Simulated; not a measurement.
ZrCp2(OH)2 (C₁₀H₁₂O₂Zr), relaxed as a singlet with RKS r2SCAN-D4/def2-SVP, starting from the GFN2-xTB geometry. Force threshold 0.03 eV/Å.

In the def2 sets Zr takes a core potential; there is no spin–orbit coupling. The relaxation made no stability test and no search for a lower SCF solution.

Start:

```xyz
25

Zr   -0.445   -0.074   -0.284
C     1.959   -0.825   -0.149
C     1.535   -1.021   -1.480
C     0.547   -2.035   -1.479
C     0.365   -2.463   -0.144
C     1.229   -1.709    0.679
H     2.803   -0.219    0.162
H     1.969   -0.567   -2.363
H     0.092   -2.473   -2.359
H    -0.247   -3.298    0.178
H     1.408   -1.888    1.734
C    -1.578    1.846    0.847
C    -0.588    2.429    0.025
C     0.676    2.047    0.524
C     0.468    1.242    1.668
C    -0.923    1.110    1.864
H    -2.647    2.013    0.777
H    -0.763    3.134   -0.780
H     1.631    2.433    0.183
H     1.236    0.914    2.359
H    -1.408    0.637    2.709
O    -0.955    0.461   -2.037
H    -1.842    0.825   -2.157
O    -2.080   -0.967    0.100
H    -2.442   -1.554   -0.577
```

Estimate the energy that the relaxation releases and the steps that it takes.

13.5 kcal/mol, in 7 steps; 72 s on 4 threads of Arm Neoverse V1 on a shared host. No frequencies were taken in this run, so the end may be a saddle point.

Does the start keep its bonding?

By distances, no bond broke or formed. The bond that changes most is Zr1–O24, from 1.90 to 2.00 Å (atoms count from 1).

Predict the relaxed structure.


```csv
atom,x (Å),y (Å),z (Å)
Zr1,-0.435,-0.074,-0.276
C2,1.995,-0.852,-0.197
C3,1.562,-1.061,-1.529
C4,0.568,-2.077,-1.516
C5,0.396,-2.502,-0.175
C6,1.263,-1.737,0.647
H7,2.758,-0.143,0.126
H8,1.898,-0.513,-2.410
H9,0.020,-2.438,-2.386
H10,-0.299,-3.266,0.176
H11,1.364,-1.828,1.730
C12,-1.612,1.890,0.870
C13,-0.608,2.468,0.054
C14,0.656,2.073,0.562
C15,0.430,1.268,1.716
C16,-0.969,1.153,1.902
H17,-2.690,1.966,0.723
H18,-0.771,3.089,-0.828
H19,1.628,2.355,0.152
H20,1.200,0.824,2.348
H21,-1.472,0.571,2.673
O22,-0.846,0.468,-2.154
H23,-1.488,1.158,-2.359
O24,-2.134,-0.974,0.264
H25,-2.411,-1.817,-0.114
```
Bond lengths: 10 × C–C 1.42 to 1.43 Å; 10 × C–Zr 2.55 to 2.57 Å; 2 × O–Zr 2.00 Å; 10 × C–H 1.09 Å; 2 × H–O 0.96 Å.
